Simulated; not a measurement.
Ideal-gas functions of CH$_{4}$FNOSi (`NC1(F)O[SiH2]1`) at 600 K and 1 bar, from a frequency run at PBE0-D4/def2-TZVP.

Molar mass 93.13 g/mol, point group C1 (symmetry number 1), electronic degeneracy 1, moments of inertia 74.022, 143.69, 170.192 u Å². Harmonic wavenumbers (cm⁻¹, unscaled): 197, 242, 385, 446, 477, 557, 618, 657, 701, 771, 805, 943, 985, 1070, 1267, 1340, 1637, 2259, 2281, 3509, 3626.

Use S(trans) = R[1.5 ln M + 2.5 ln T − 1.1517]; rotational temperatures θ = 24.2544 K / I; S(rot) = R[ln(√π/σ · √(T³/θAθBθC)) + 1.5]; for each mode x = 1.438777 ν̃/T, S = R[x/(eˣ − 1) − ln(1 − e⁻ˣ)] and H = RT x/(eˣ − 1); 1 cm⁻¹ = 0.0119627 kJ/mol; R = 8.31446 J/(mol·K).

Q: By hand: the entropy, in J/(mol·K).

A: Translation 179.9. Rotation: θ = 0.3277, 0.1688, 0.1425 K, giving 117.1. Vibration, mode by mode: 14.63, 12.95, 9.27, 8.14, 7.64, 6.50, 5.77, 5.34, 4.91, 4.30, 4.03, 3.10, 2.87, 2.44, 1.68, 1.46, 0.82, 0.24, 0.23, 0.02, 0.01, in all 96.3. Electronic 0.0. Sum 393.3 J/(mol·K).

Q: By hand: H − E and G − E in kJ/mol, counted from the electronic energy.

A: Zero-point energy ½ × 24773 × 0.0119627 = 148.2; thermal vibration 33.6; translation, rotation and pV give 4 RT = 20.0. H − E = 201.8 kJ/mol, and G − E = 201.8 − 600 × 393.3/1000 = -34.2 kJ/mol.

Vibration gives 24 % of the entropy. The sum counts one conformer and one mirror image; others add a mixing term.

Wall times of runs on this molecule (9 atoms): PBE0-D4/def2-TZVP relaxation, 56 s; PBE0-D4/def2-TZVP vibrational analysis, 3.3 min. They ran on 2 threads of Arm Neoverse V1. The hosts were shared with other jobs. The program was a development build.
